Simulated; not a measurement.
Starting geometry of a relaxation: [Ge3H7]+ (intended: bonds 2 Ge–Ge, 7 Ge–H), flat 2D drawing taken as the geometry.

```xyz
10

Ge    -2.7475     0.0014     0.0000
Ge    -0.2432     0.0014     0.0000
Ge     2.2610     0.0014     0.0000
H     -3.5290     1.3551     0.0000
H     -3.5313    -1.3561     0.0000
H     -0.2432    -1.5322     0.0000
H     -0.2432     1.5292     0.0000
H      3.7543     0.0014     0.0000
H      2.2610     1.4961     0.0000
H      2.2610    -1.4978     0.0000
```
Charge +1, spin multiplicity 1.

Task: Where does a relaxation with PBE0/def2-TZVP, restricted take it?

Result: After 18 energy evaluations the energy has fallen by 61.8 kcal/mol and it ends as a complex of Ge2H4 + GeH3 (closest contact H7···H9 2.5 Å, total charge +1). Against the intended bonding: No longer counted as bonds: Ge2–Ge3 (2.50 → 4.01 Å). The end point (Cs): saddle of order 2, 281i, 141i cm⁻¹. The lowest imaginary mode moves mainly H6, H7, H4, H5.
Displaced along the imaginary mode, the structure relaxes by a further 58.8 kcal/mol and now the intended bonds are there. Newly counted as bonds: Ge2–Ge3 (4.01 → 2.48 Å). The end point (Cs): minimum.

Final geometry:
Bond lengths (Å): Ge1–Ge2 2.411, Ge1–H4 1.536, Ge1–H5 1.536, Ge2–Ge3 2.478, Ge2–H6 1.530, Ge2–H7 1.530, Ge3–H8 1.528, Ge3–H9 1.528, Ge3–H10 1.528; angles (°): Ge2–Ge1–H4 124.3, Ge2–Ge1–H5 124.3, H4–Ge1–H5 110.9, Ge1–Ge2–Ge3 103.3, Ge1–Ge2–H6 103.9, Ge1–Ge2–H7 103.9, Ge3–Ge2–H6 114.7, Ge3–Ge2–H7 114.7, H6–Ge2–H7 114.4, Ge2–Ge3–H8 106.9, Ge2–Ge3–H9 101.9, Ge2–Ge3–H10 106.9, H8–Ge3–H9 113.5, H8–Ge3–H10 113.1, H9–Ge3–H10 113.5.

Another start of this set ends 9.29 kcal/mol lower at this level (bonds 3 Ge–Ge, 8 Ge–H; C2v). At the first point: Which piece holds the charge is not read from the run. Bonds are judged by distance (1.2 times the sum of covalent radii, 1.32 for bridging hydrogen, 1.5 where pieces are held stiffly; atoms across a flat four-ring of two O, N, S or halogen bridges, and doubly bridged s-block atoms, are not joined).
